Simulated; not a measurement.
The gradient vanishes at this geometry of H2N (charge +1).

```xyz
3

N     -0.0030     0.1601     0.0044
H     -1.0047    -0.0988     0.0040
H      1.0076    -0.0612    -0.0084
```
Charge +1, spin multiplicity 3.

**Question.** Is this stationary point a minimum or a saddle point for r2SCAN/def2-TZVP, unrestricted as run? Give the evidence from the Hessian.

**Answer.** Minimum. Harmonic wavenumbers (cm⁻¹): 701, 3222, 3485. No other multiplicity that converged ends lower. At this point <S²> = 2.01.
